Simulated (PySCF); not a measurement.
C₂H₆Cl₄Ga₂O₂, neutral, multiplicity 1.

```xyz
16

Ga     0.0000     0.0000     1.4579
Ga     0.0000     0.0000    -1.4579
O     -1.1228     0.5279     0.0000
C     -2.0767     1.5980     0.0000
H     -1.9258     2.2218     0.8937
H     -3.0952     1.1820     0.0000
H     -1.9258     2.2218    -0.8937
Cl     0.6200     1.7490     2.5268
Cl    -0.6200    -1.7490     2.5268
O      1.1228    -0.5279     0.0000
C      2.0767    -1.5980     0.0000
H      1.9258    -2.2218    -0.8937
H      1.9258    -2.2218     0.8937
H      3.0952    -1.1820     0.0000
Cl     0.6200     1.7490    -2.5268
Cl    -0.6200    -1.7490    -2.5268
```
Charge 0, spin multiplicity 1.

Geometry: r2SCAN-D4/def2-SVP. The isomer is the one that the SMILES or the coordinates give; other isomers of the formula were not compared. Other conformers were not sampled.

Computed with PBE0/pcSseg-1 (PySCF). Non-relativistic, no solvent.

Question: Give the absolute GIAO shielding of each atom: isotropic value and principal components (ppm). (An estimate is asked for; the answer gives what the named calculation found.)

Answer: 
```tsv
atom	σ(iso)	σ11	σ22	σ33	span
Ga1	1505.2	1313.2	1464.4	1737.8	424.6
Ga2	1505.2	1313.2	1464.4	1737.8	424.6
O3	284.0	235.0	270.7	346.4	111.5
C4	128.3	97.0	102.0	185.8	88.8
H5	27.3	21.1	26.5	34.4	13.4
H6	27.5	22.6	23.7	36.1	13.5
H7	27.3	21.1	26.5	34.4	13.4
Cl8	965.5	889.2	926.3	1080.9	191.7
Cl9	965.5	889.2	926.3	1080.9	191.7
O10	284.0	235.0	270.7	346.4	111.5
C11	128.3	97.0	102.0	185.8	88.8
H12	27.3	21.1	26.5	34.4	13.4
H13	27.3	21.1	26.5	34.4	13.4
H14	27.5	22.6	23.7	36.1	13.5
Cl15	965.5	889.2	926.3	1080.9	191.7
Cl16	965.5	889.2	926.3	1080.9	191.7
```
